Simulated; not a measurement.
Mulliken charges of C3H5FZn, SMILES `C/C(F)=[CH]\[ZnH]` from ωB97M-V/def2-TZVPP (PBE0-D4/def2-TZVP geometry).

```tsv
atom	x (Å)	y (Å)	z (Å)	charge (e)
C1	0.642	-0.724	0.962	-0.257
C2	-0.413	-0.730	-0.083	0.106
F3	-1.016	-1.945	-0.120	-0.206
C4	-0.801	0.229	-0.913	-0.160
Zn5	-0.036	1.984	-0.964	0.220
H6	1.145	0.241	1.014	0.068
H7	0.207	-0.946	1.941	0.120
H8	1.386	-1.498	0.755	0.120
H9	-1.609	-0.053	-1.586	0.077
H10	0.579	3.392	-1.004	-0.088
```

Problem. By hand: the dipole of these point charges (1 e Å = 4.8032 D).

Solution. Σ q r = (0.215, 0.330, 0.061) e Å, of length 0.399 e Å = 1.92 D.

Problem. How does the dipole of the full density compare? (Best estimate.)

Solution. Computed: (0.156, 0.137, 0.091) e Å, 1.09 D; the point charges give 1.76 times that, at 21° from its direction.

Point charges leave out the atoms' own dipoles, such as those of lone pairs, and Mulliken's split depends on the basis, so the two needn't agree.

Wall-clock times of runs on this molecule (10 atoms): PBE0-D4/def2-TZVPP single point, 4.1 s; wB97M-V/def2-TZVPP single point, 15 s; PBE0-D4/def2-TZVP relaxation, 33 s. They ran on 4 threads of Arm Neoverse V1. The hosts were shared with other jobs. The program was a development build.
